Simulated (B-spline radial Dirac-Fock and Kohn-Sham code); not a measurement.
Level of theory: Dirac-Fock ΔSCF + Breit + QED; a radial atomic solver. Free neutral atoms.

Question: Order these X-ray lines by photon energy, lowest first.
A. Cd Lη
B. Mo Lα2
C. Fm Mζ2
D. Rn Mα1
E. U Mα2
F. Ru Lγ2

Answer: B (2291.3 eV), D (2663.5 eV), A (2954.9 eV), C (2995.4 eV), E (3162.9 eV), F (3182.0 eV).

Values without a named source are computed, but for edge energies of neutral atoms, which are taken from tables.
